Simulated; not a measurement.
F₆Si₂, triplet, at the geometry of the source list (a higher spin typed on purpose: for a closed-shell molecule this is an excited state); B3LYP/6-31G.

Starting point, a job that works:

Here is a job for the program.
Input:
```yaml
crystal:
  periodic: [false, false, false]
  atoms:
    - {symbol: F, position_ang: [1.90460000, -0.27700000, -1.23620000]}
    - {symbol: Si, position_ang: [1.11560000, -0.06470000, 0.11950000]}
    - {symbol: F, position_ang: [1.77810000, 1.22330000, 0.75800000]}
    - {symbol: F, position_ang: [1.60380000, -1.25280000, 1.04440000]}
    - {symbol: Si, position_ang: [-1.11560000, 0.06470000, -0.11950000]}
    - {symbol: F, position_ang: [-1.60380000, 1.25280000, -1.04440000]}
    - {symbol: F, position_ang: [-1.77810000, -1.22330000, -0.75800000]}
    - {symbol: F, position_ang: [-1.90460000, 0.27700000, 1.23620000]}
basis:
  gaussian:
    orbitals: 6-31G
hamiltonian:
  xc: b3lyp
magnetization: {spin_polarized: true, initial_magnetization: 2}
```

It converges to -1177.80844 Eh.

Edit:
```diff
   atoms:
-    - {symbol: F, position_ang: [1.90460000, -0.27700000, -1.23620000]}
+    - {symbol: F, position: [1.90460000, -0.27700000, -1.23620000]}
```

Problem. What happens when this is run?

Solution. position was typed without its unit. The program stops before any SCF cycle: `Error: invalid value for 'crystal.atoms': an atom of a molecule in open space has symbol and position_ang alone`.

Edit:
```diff
 magnetization: {spin_polarized: true, initial_magnetization: 2}
+scf:
+  occupations: {method: fixed}
```

Problem. Predict the outcome of the edited job.

Solution. A plane-wave key was typed in a Gaussian-basis run. The program stops before any SCF cycle: `Error: invalid value for 'basis.gaussian': such a run doesn't read scf.occupations; remove what it names`.

Edit:
Input:
```diff
   atoms:
-    - {symbol: F, position_ang: [1.90460000, -0.27700000, -1.23620000]}
-    - {symbol: Si, position_ang: [1.11560000, -0.06470000, 0.11950000]}
-    - {symbol: F, position_ang: [1.77810000, 1.22330000, 0.75800000]}
-    - {symbol: F, position_ang: [1.60380000, -1.25280000, 1.04440000]}
-    - {symbol: Si, position_ang: [-1.11560000, 0.06470000, -0.11950000]}
-    - {symbol: F, position_ang: [-1.60380000, 1.25280000, -1.04440000]}
-    - {symbol: F, position_ang: [-1.77810000, -1.22330000, -0.75800000]}
-    - {symbol: F, position_ang: [-1.90460000, 0.27700000, 1.23620000]}
+    - {symbol: F, position_ang: [3.59917238, -0.52345414, -2.33607944]}
+    - {symbol: Si, position_ang: [2.10817846, -0.12226528, 0.22582227]}
+    - {symbol: F, position_ang: [3.36012202, 2.31170197, 1.43241240]}
+    - {symbol: F, position_ang: [3.03074276, -2.36744889, 1.97362996]}
+    - {symbol: Si, position_ang: [-2.10817846, 0.12226528, -0.22582227]}
+    - {symbol: F, position_ang: [-3.03074276, 2.36744889, -1.97362996]}
+    - {symbol: F, position_ang: [-3.36012202, -2.31170197, -1.43241240]}
+    - {symbol: F, position_ang: [-3.59917238, 0.52345414, 2.33607944]}
 basis:
```

Problem. What happens when this is run?

Solution. Coordinates in bohr were typed under position_ang. The run ends without an error, but with the wrong result: -1177.22419 Eh against -1177.80844 Eh for the correct input (366.6 kcal/mol). Signs: <S^2> 3.74 in place of 2.00.

Edit:
Input:
```diff
-    - {symbol: F, position_ang: [-1.90460000, 0.27700000, 1.23620000]}
+    - {symbol: F, position_ang: [-1.35230000, 0.12839000, 0.28721000]}
 basis:
```

Problem. Predict the outcome of the edited job.

Solution. Two atoms were placed far too close. The run ends without an error, but with the wrong result: -1161.85275 Eh against -1177.80844 Eh for the correct input (15.96 Eh).
